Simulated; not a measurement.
Reactions of C₂H₄AlI, SMILES `[I][Al]1[CH2][CH2]1`.

Gas-phase electronic energies from the program, PBE0-D4/def2-TZVP geometries. CCSD(T)/CBS adds triple-zeta CCSD(T) − MP2 to the extrapolated MP2 energy (def2 sets, frozen cores). This one scheme is used for every species, atoms too. DFT in def2-TZVPP. Open shells (•) are unrestricted, without spin–orbit coupling. Spin–orbit coupling would lower the free atoms: a little for Al, C; strongly for I. Elements past krypton have def2 core potentials. Bonds to Br, Ga, I, In are less sure, by a few kJ/mol each and by 10 to 20 or more in all where they break to atoms, as the def2 sets lack core-valence functions. Scalar relativity is left out up to krypton. Each species was taken in one conformer, which may not be the lowest. Close contacts that the SMILES don't draw, and that count in the energies: Al···I 2.87 Å in `I[CH2][Al]1[CH2][CH2]1`.

```
                                                                           reaction  MP2/CBS(def2) (eV)  ωB97M-V (eV)
                  `[I][Al]1[CH2][CH2]1` + `ClCBr` → `[Br][Al]1[CH2][CH2]1` + `ClCI`               -0.15         -0.15
          `[I][Al]1[CH2][CH2]1` + `[F][GaH2]` → `[CH2]1[CH2][AlH]1` + `[F][GaH][I]`                0.23          0.19
`[I][Al]1[CH2][CH2]1` + `[F][InH][CH2]I` → `I[CH2][Al]1[CH2][CH2]1` + `[F][InH][I]`               -0.13         -0.21
                       `[I][Al]1[CH2][CH2]1` + `CI` → `I[CH2][Al]1[CH2][CH2]1` + HI                1.51          1.42
                          `[I][Al]1[CH2][CH2]1` + HCl → `[Cl][Al]1[CH2][CH2]1` + HI                0.05         -0.08
                         `[I][Al]1[CH2][CH2]1` + NH₃ → `[NH2][Al]1[CH2][CH2]1` + HI                0.81          0.66
                          `[I][Al]1[CH2][CH2]1` + HBr → `[Br][Al]1[CH2][CH2]1` + HI                0.01         -0.08
                  `[I][Al]1[CH2][CH2]1` + `NBCF` → `[NH2][Al]1[CH2][CH2]1` + `FCBI`                1.48          1.51
                                     `[I][Al]1[CH2][CH2]1` → Al• + 2 C• + 4 H• + I•               28.85         28.17
          `[I][Al]1[CH2][CH2]1` + `CC(Cl)Cl` → `[CH3][Al]1[CH2][CH2]1` + `ClC(Cl)I`                2.00          1.98
```

(1) Give the CCSD(T)/CBS values in the same order. (Estimate.)

Largest T1 diagnostic: 0.018, for Al•.

Answers

(1) The program gave: -0.15, 0.22, -0.16, 1.45, 0.00, 0.74, -0.03, 1.48, 28.26, 2.00 eV.

Wall-clock times of runs on species here (2 to 11 atoms): PBE0-D4/def2-TZVPP single point (22 runs), 0.2 to 5.5 s each; B97M-V/def2-TZVPP single point (21 runs), 0.7 to 17 s each; wB97M-V/def2-TZVPP single point (22 runs), 0.8 to 22 s each; PBE0-D4/def2-TZVP relaxation (22 runs), 0.65 s to 2 min each; CCSD(T)/def2-TZVPP single point (22 runs), 0.25 s to 8 min each; PBE0-D4/def2-TZVP vibrational analysis (21 runs), 1.5 s to 3.5 min each. They ran on 2 to 4 threads of various AMD EPYC, Arm Neoverse and Intel Xeon processors (where recorded). Some hosts were shared, and the program was a development build.
